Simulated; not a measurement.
Results of a calculation; reference values are marked as such.
Ac III, 87 electrons, occupied as [Xe] 4f14 5d10 6p6 7s1 6d2 (not the ground configuration). Level of theory: Dirac Kohn-Sham, PBE, spin-unpolarised, spherical densities, finite nucleus; open shells fill j = l - 1/2 first; Fermi nuclear charge, rms radius 5.6697 fm (a radial shooting solver on a logarithmic mesh with Libxc functionals).

Radial electron density D(r) = 4 pi r^2 rho(r):

```
   r/bohr * D(r) (the largest magnitude, 171, reaches the edge; | marks zero)
0.0005655 |  *
0.0007726 |   *
 0.001055 |      *
 0.001453 |         *
 0.001986 |              *
 0.002713 |                    *
 0.003706 |                           *
 0.005063 |                                   *
 0.006917 |                                         *
 0.009526 |                                           *
  0.01301 |                                         *
  0.01778 |                                      *
  0.02429 |                                        *
  0.03318 |                                                 *
  0.04533 |                                                      *
  0.06243 |                                               *
  0.08528 |                                            *
   0.1165 |                                                    *
   0.1592 |                                           *
   0.2175 |                               *
   0.2971 |                                    *
   0.4091 |                          *
   0.5589 |             *
   0.7635 |          *
    1.043 |     *
    1.425 |  *
    1.962 | *
    2.681 |*
    3.663 *
    5.004 *
    6.836 *
    9.339 *
```

D(r) has 4 maxima, at r = 0.00937, 0.0443, 0.123, 0.309 bohr, and minima at 0.0190, 0.0781, 0.219 bohr, inside which lie 2.06, 10.95, 30.07 electrons.

The calculation behind this needed 0.26 s (wall time) on one thread of Intel Xeon Platinum 8259CL. The host was shared with other jobs, which can slow a run.
